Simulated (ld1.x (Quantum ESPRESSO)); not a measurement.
**LDA (PZ) TM dataset for Ni, fully relativistic all-electron reference.**

Input for ld1.x (Quantum ESPRESSO) 7.5:

```
&input
   title='Ni', zed=28., rel=2, dft='PZ', iswitch=3,
   config='[Ar] 3d8 4s1 4p0', rel_dist='average',
   nld=5, rlderiv=1.20, eminld=-11.0, emaxld=5.0, deld=0.04
 /
 &inputp
   pseudotype=2, tm=.true., lloc=-1, rcloc=1.05,
   nlcc=.false.,
   file_pseudopw='Ni.UPF', file_wfcaegen='ae.wfc', file_wfcncgen='nc.wfc', file_beta='beta', file_chi='chi'
 /
3
3S  1  0   2.00   0.00  1.10  1.10  0.0
3P  2  1   6.00   0.00  0.95  0.95  0.0
3D  3  2   8.00   0.00  0.80  0.80  0.0
 &test
   configts(1)='3s2 3p6 3d8 4s1 4p0'
 /
```

Command:

```bash
ld1.x < Ni.in > Ni.out
```

The program printed (shortened: banner, matrices, multipoles, cross overlaps and the repeated all-electron block are left out):

```
Program LD1 v.7.5
     --------------------------- All-electron run ----------------------------

     Ni
     dirac relativistic calculation

     atomic number is 28.00
     dft =PZ   lsd =0 sic =0 latt =0  beta=0.20 tr2=1.0E-14
     Exchange-correlation= PZ
                           (   1   1   0   0   0   0   0)
     mesh =1195 r(mesh) =  98.77016 a.u. xmin = -7.00 dx = 0.01250
     1 Ry =  13.60569312 eV, c = 137.03599908

     n l j   nl                  e(Ry)          e(Ha)          e(eV)
     Spin orbit split results
     1 0 0.5 1S 1( 2.00)      -602.8647      -301.4324     -8202.3923
     2 0 0.5 2S 1( 2.00)       -72.6584       -36.3292      -988.5681
     2 1 0.5 2P 1( 2.00)       -63.5488       -31.7744      -864.6248
     2 1 1.5 2P 1( 4.00)       -62.2666       -31.1333      -847.1808
     3 0 0.5 3S 1( 2.00)        -8.7948        -4.3974      -119.6590
     3 1 0.5 3P 1( 2.00)        -6.0216        -3.0108       -81.9278
     3 1 1.5 3P 1( 4.00)        -5.8586        -2.9293       -79.7101
     3 2 1.5 3D 1( 3.20)        -1.3528        -0.6764       -18.4060
     3 2 2.5 3D 1( 4.80)        -1.3350        -0.6675       -18.1630
     4 0 0.5 4S 1( 1.00)        -0.9931        -0.4965       -13.5113
     4 1 0.5 4P 1( 0.00)        -0.5786        -0.2893        -7.8724
     4 1 1.5 4P 1( 0.00)        -0.5706        -0.2853        -7.7632
     Averaged results
     1 0     1S 1( 2.00)      -602.8647      -301.4324     -8202.3923
     2 0     2S 1( 2.00)       -72.6584       -36.3292      -988.5681
     2 1     2P 1( 6.00)       -62.6940       -31.3470      -852.9955
     3 0     3S 1( 2.00)        -8.7948        -4.3974      -119.6590
     3 1     3P 1( 6.00)        -5.9129        -2.9565       -80.4493
     3 2     3D 1( 8.00)        -1.3421        -0.6711       -18.2602
     4 0     4S 1( 1.00)        -0.9931        -0.4965       -13.5113
     4 1     4P 1( 0.00)        -0.5733        -0.2866        -7.7996

     final scf error:  4.3E-15 reached in  30 iterations

     Etot =   -3035.489980 Ry,   -1517.744990 Ha,  -41299.945142 eV

     Ekin =    3083.296223 Ry,    1541.648112 Ha,   41950.382224 eV
     Encl =   -7280.441300 Ry,   -3640.220650 Ha,  -99055.450125 eV
     Eh   =    1282.725942 Ry,     641.362971 Ha,   17452.375522 eV
     Exc  =    -121.070845 Ry,     -60.535422 Ha,   -1647.252763 eV

     normalization and overlap integrals

     s(1S/1S) =  1.000000  <r> =   0.0542  <r2> =    0.0039  r(max) =   0.0353
     s(2S/2S) =  1.000000  <r> =   0.2452  <r2> =    0.0710  r(max) =   0.2055
     s(2P/2P) =  1.000000  <r> =   0.2133  <r2> =    0.0560  r(max) =   0.1641
     s(2P/2P) =  1.000000  <r> =   0.2165  <r2> =    0.0575  r(max) =   0.1662
     s(3S/3S) =  1.000000  <r> =   0.7417  <r2> =    0.6363  r(max) =   0.6410
     s(3P/3P) =  1.000000  <r> =   0.7728  <r2> =    0.7063  r(max) =   0.6410
     s(3P/3P) =  1.000000  <r> =   0.7831  <r2> =    0.7252  r(max) =   0.6491
     s(3D/3D) =  1.000000  <r> =   0.9877  <r2> =    1.2985  r(max) =   0.6252
     s(3D/3D) =  1.000000  <r> =   0.9944  <r2> =    1.3173  r(max) =   0.6252
     s(4S/4S) =  1.000000  <r> =   2.5189  <r2> =    7.2765  r(max) =   2.1018
     s(4P/4P) =  1.000000  <r> =   3.1892  <r2> =   11.7709  r(max) =   2.6321
     s(4P/4P) =  1.000000  <r> =   3.2233  <r2> =   12.0178  r(max) =   2.6652

     ------------------------ End of All-electron run ------------------------

     --------------------- Generating NC pseudopotential ---------------------

      Generating local potential from pseudized AE potential:
      Matching radius rcloc =   1.0500

      Local pseudo, rcloc= 1.044 Estimated cut-off energy=    22.39 Ry

     Fully relativistic calculation: |psi|^2

     Wfc 3S LC norm =  0.99957957 SC norm =  0.00041670 missing  0.00000373

     Wfc 3P LC norm =  0.99962333 SC norm =  0.00037535 missing  0.00000132

     Wfc 3P LC norm =  0.99963122 SC norm =  0.00036128 missing  0.00000750

     Wfc 3D LC norm =  0.99975703 SC norm =  0.00024271 missing  0.00000026

     Wfc 3D LC norm =  0.99975933 SC norm =  0.00022244 missing  0.00001823

      Wfc   3S  rcut= 1.097  Using Troullier-Martins method

      Wfc   3P  rcut= 0.944  Using Troullier-Martins method

      Wfc   3P  rcut= 0.944  Using Troullier-Martins method

      Wfc   3D  rcut= 0.793  Using Troullier-Martins method

      Wfc   3D  rcut= 0.793  Using Troullier-Martins method

     ------------------- End of pseudopotential generation -------------------

     Computing logarithmic derivative in   1.20510
     Computing logarithmic derivative in   1.20510
     Computing the partial wave expansion
     R is outside the sphere for l=    0 j= 0.50
     R is outside the sphere for l=    1 j= 0.50
     R is outside the sphere for l=    1 j= 1.50
     R is outside the sphere for l=    2 j= 1.50
     R is outside the sphere for l=    2 j= 2.50

     ---------------------- Testing the pseudopotential ----------------------

     Ni
     dirac relativistic calculation

     atomic number is 28.00   valence charge is 18.00
     dft =PZ   lsd =0 sic =0 latt =0  beta=0.20 tr2=1.0E-14
     mesh =1195 r(mesh) =  98.77016 xmin = -7.00 dx = 0.01250

     n l  j  nl             e AE (Ry)       e PS (Ry)    De AE-PS (Ry)
     1 0 0.5 3S   1( 2.00)       -8.79478       -8.79478        0.00001
     2 1 0.5 3P   1( 2.00)       -6.02158       -6.02160        0.00002
     2 1 1.5 3P   1( 4.00)       -5.85858       -5.85870        0.00012
     3 2 1.5 3D   1( 3.20)       -1.35282       -1.35248       -0.00033
     3 2 2.5 3D   1( 4.80)       -1.33496       -1.33506        0.00011
     2 0 0.5 4S   1( 1.00)       -0.99306       -1.00237        0.00931  !
     3 1 0.5 4P   1( 0.00)       -0.57861       -0.57986        0.00125
     3 1 1.5 4P   1( 0.00)       -0.57058       -0.57214        0.00156

     eps = 5.8E-16  iter = 15

     Etot =   -3035.489980 Ry,   -1517.744990 Ha,  -41299.945142 eV
     Etotps =  -339.020325 Ry,    -169.510162 Ha,   -4612.606501 eV

     Ekin =     201.731529 Ry,     100.865765 Ha,    2744.697280 eV
     Encl =    -745.195430 Ry,    -372.597715 Ha,  -10138.900341 eV
     Ehrt =     284.355733 Ry,     142.177867 Ha,    3868.856847 eV
     Ecxc =     -32.032671 Ry,     -16.016336 Ha,    -435.826695 eV
     Epseu=     -47.879486 Ry,     -23.939743 Ha,    -651.433592 eV

     ---------------------- End of pseudopotential test ----------------------
```

Generation and configuration tests took about 1.3 s on one core of a shared server CPU.
